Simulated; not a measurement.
Reaction (formal hydrolysis of a Mo–N bond): `[CH3][Mo](=[NH])(=[NH])[NH2]` + H₂O → `[CH3][Mo](=[NH])(=[NH])[OH]` + NH₃

Computed with an electronic-structure code on PBE0-D4/def2-TZVP structures; ΔE is electronic, products minus reactants. CCSD(T)/CBS adds triple-zeta CCSD(T) − MP2 to the extrapolated MP2 energy (def2 sets, frozen cores). This one scheme is used for every species. Functionals use def2-TZVPP. Elements past krypton have def2 core potentials. For Mo outer-core shells are correlated without core-valence functions, which leaves a few kJ/mol of doubt a bond. One conformer a species, not always the lowest.

(1) Is it downhill or uphill in electronic energy at CCSD(T)/CBS, and by how much? (An estimate is asked.)

(2) What do these levels give: LDA (SPW92), revPBE-D4, PBE0-D4, ωB97X-V, PBE-QIDH, BLYP, PBE0, r2SCANh, r2SCAN0, RPA@PBE/def2-TZVPP, MP2/def2-TZVPP, HF/def2-QZVPP? (Estimate.)

Largest T1 diagnostic among the species: 0.022, so the coupled-cluster value is less sure than usual.

Results:

(1) Computed: Downhill: ΔE = -21.2 kJ/mol.

(2) Computed: LDA (SPW92) -24.8, revPBE-D4 -25.7, PBE0-D4 -24.7, ωB97X-V -29.4, PBE-QIDH -24.1, BLYP -33.1, PBE0 -26.9, r2SCANh -30.0, r2SCAN0 -28.1, RPA@PBE/def2-TZVPP -23.6, MP2/def2-TZVPP -19.9, HF/def2-QZVPP -31.0 kJ/mol.

From BLYP to BHLYP (50 % exact exchange), in def2-TZVPP and without D4, ΔE moves by +3.5 kJ/mol. The D4 term adds +3.9 kJ/mol with B3LYP and +2.2 kJ/mol with PBE0; it sums over pairs of atoms, weighted by their polarisabilities, and B3LYP, whose exchange is more repulsive, gets the larger term.

B3LYP here is the variant with VWN-RPA as its local correlation; programs differ in this.

Wall times of runs on species here (3 to 12 atoms): revPBE-D4/def2-TZVPP single point (4 runs), 0.2 to 3 s each; wB97X-V/def2-TZVPP single point (4 runs), 0.5 to 12 s each; PBE0-D4/def2-TZVP relaxation (4 runs), 0.8 to 35 s each; CCSD(T)/def2-TZVPP single point (4 runs), 0.3 s to 9.8 min each. They ran on 2 to 4 threads of AMD EPYC 7R13 or Arm Neoverse V2 (where recorded). Some hosts were shared with other jobs. The program was a development build.
